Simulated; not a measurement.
Reactions of AlClH5NOSi (`N[SiH2][Al]([OH])[Cl]`).

Isolated molecules relaxed with PBE0-D4/def2-TZVP; ΔE leaves out vibrations. CCSD(T)/CBS is the MP2 limit (def2-TZVPP, def2-QZVPP) plus CCSD(T) − MP2 in def2-TZVPP, frozen cores. This one scheme is used for every species. Functionals use def2-TZVPP. B3LYP here is the variant with VWN-RPA as its local correlation; programs differ in this. Elements past krypton have def2 core potentials. For Ge, I outer-core shells are correlated without core-valence functions, which leaves a few kJ/mol of doubt a bond. Scalar relativity is left out up to krypton. Each species was taken in one conformer, which may not be the lowest.

```json
{"reaction": "`N[SiH2][Al]([OH])[Cl]` + silanol → `[OH][Al]([Cl])[O][SiH3]` + `N[SiH3]`", "r2SCAN-D4 (eV)": "-1.57", "ωB97X-V (eV)": "-1.58", "B3LYP-D4 (eV)": "-1.60"}
{"reaction": "`N[SiH2][Al]([OH])[Cl]` + H₂O → `[OH][Al]([OH])[Cl]` + `N[SiH3]`", "r2SCAN-D4 (eV)": "-1.37", "ωB97X-V (eV)": "-1.36", "B3LYP-D4 (eV)": "-1.36"}
{"reaction": "`N[SiH2][Al]([OH])[Cl]` + `N[Si](O)(O)O` → `N[SiH2][Si](N)(O)O` + `[OH][Al]([OH])[Cl]`", "r2SCAN-D4 (eV)": "0.02", "ωB97X-V (eV)": "0.02", "B3LYP-D4 (eV)": "-0.01"}
{"reaction": "`N[SiH2][Al]([OH])[Cl]` + `SS` → `N[SiH2]SS` + `[OH][AlH][Cl]`", "r2SCAN-D4 (eV)": "-0.79", "ωB97X-V (eV)": "-0.77", "B3LYP-D4 (eV)": "-0.77"}
{"reaction": "`N[SiH2][Al]([OH])[Cl]` + `[SH][GeH3]` → `N[SiH2][S][GeH3]` + `[OH][AlH][Cl]`", "r2SCAN-D4 (eV)": "-0.79", "ωB97X-V (eV)": "-0.79", "B3LYP-D4 (eV)": "-0.76"}
{"reaction": "`N[SiH2][Al]([OH])[Cl]` + `[SiH3]S` → `N[SiH2]S[SiH3]` + `[OH][AlH][Cl]`", "r2SCAN-D4 (eV)": "-0.80", "ωB97X-V (eV)": "-0.79", "B3LYP-D4 (eV)": "-0.77"}
{"reaction": "`N[SiH2][Al]([OH])[Cl]` + `CB(Cl)Cl` → `[OH][Al]([Cl])[SiH2]Cl` + `CB(N)Cl`", "r2SCAN-D4 (eV)": "-1.00", "ωB97X-V (eV)": "-1.02", "B3LYP-D4 (eV)": "-1.03"}
{"reaction": "`N[SiH2][Al]([OH])[Cl]` + `[SiH3]SC[SiH2]Cl` → `N[SiH2]CS[SiH3]` + `[OH][Al]([Cl])[SiH2]Cl`", "r2SCAN-D4 (eV)": "-0.11", "ωB97X-V (eV)": "-0.12", "B3LYP-D4 (eV)": "-0.09"}
{"reaction": "`N[SiH2][Al]([OH])[Cl]` + HI → `N[SiH2]I` + `[OH][AlH][Cl]`", "r2SCAN-D4 (eV)": "-1.05", "ωB97X-V (eV)": "-1.04", "B3LYP-D4 (eV)": "-1.02"}
{"reaction": "`N[SiH2][Al]([OH])[Cl]` + `N[SiH](O)F` → `N[SiH2]O[SiH](N)F` + `[OH][AlH][Cl]`", "r2SCAN-D4 (eV)": "-1.32", "ωB97X-V (eV)": "-1.36", "B3LYP-D4 (eV)": "-1.38"}
```

Give the CCSD(T)/CBS values in the same order. (Best estimate.)

Computed: -1.62, -1.35, 0.01, -0.81, -0.83, -0.82, -1.02, -0.11, -1.09, -1.38 eV.

Largest T1 diagnostic: 0.012, for `N[SiH2][Al]([OH])[Cl]`.

Wall times of runs on species here (2 to 14 atoms): PBE0-D4/def2-TZVPP single point (24 runs), 0.2 to 11 s each on 2 to 4 threads, plus one NVIDIA H100 GPU for 3 of the runs; wB97X-V/def2-TZVPP single point (24 runs), 0.5 to 20 s each on 2 to 4 threads, plus one NVIDIA H100 GPU for 3 of the runs; MP2/def2-QZVPP single point (16 runs), 3.6 to 70 s each on 2 to 4 threads, plus one NVIDIA H100 GPU for 3 of the runs; PBE0-D4/def2-TZVP vibrational analysis (18 runs), 0.8 s to 6.4 min each on 2 to 4 threads. They ran on various AMD EPYC, Arm Neoverse and Intel Xeon processors (where recorded). Some hosts and some GPUs were shared, and the program was a development build.
